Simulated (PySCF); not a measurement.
Compound: C9H24N4.
SMILES: `CN(C)C(N(C)C)(N(C)C)N(C)C`

Torsions of this conformer, `[CH3:1][N:2]([CH3:3])[C:4]([N:5]([CH3:6])[CH3:7])([N:8]([CH3:9])[CH3:10])[N:11]([CH3:12])[CH3:13]`: C1–N2–C4–N5 179°, N2–C4–N5–C6 -55°, N2–C4–N8–C9 43°, N2–C4–N11–C12 75°.

The closed-shell ground state was solved at several levels (PySCF, density fitting, gas phase, non-relativistic). One conformer (not necessarily the lowest) at the PBE0-D3(BJ)/def2-SVP geometry, without solvent, vibrations or thermal averaging. The dipole stays under 0.02 D at every level.

| level | basis functions | HOMO (eV) | LUMO (eV) | gap (eV) |
| --- | --- | --- | --- | --- |
| mPW1PW91/pcSseg-1 | 341 | -5.34 | 1.29 | 6.63 |
| B3LYP/def2-SVPD | 452 | -5.19 | 0.30 | 5.49 |

**Question.** What might PBE0/pcSseg-1 (341 basis functions) give for the same quantities?

**Answer.** HOMO -5.30 eV, LUMO 1.25 eV, gap 6.55 eV.

**Question.** Over all these levels, which gives the widest orbital gap and which the narrowest?

**Answer.** mPW1PW91/pcSseg-1 (global hybrid, 25 % exact exchange) has the widest, 6.63 eV, and B3LYP/def2-SVPD (global hybrid, 20 % exact exchange) the narrowest, 5.49 eV. Functional and basis both differ between the two, so the spread mixes both effects.

Wall time of the runs with 37 atoms in the input: PBE0/pcSseg-1 NMR shielding, 83 s; mPW1PW91/pcSseg-1 NMR shielding, 94 s; TDDFT B3LYP/def2-SVPD, 2.9 min. They ran on 2 threads of Intel Xeon Platinum 8488C. This isn't a like-for-like benchmark. The hosts were shared, so the times are rough.
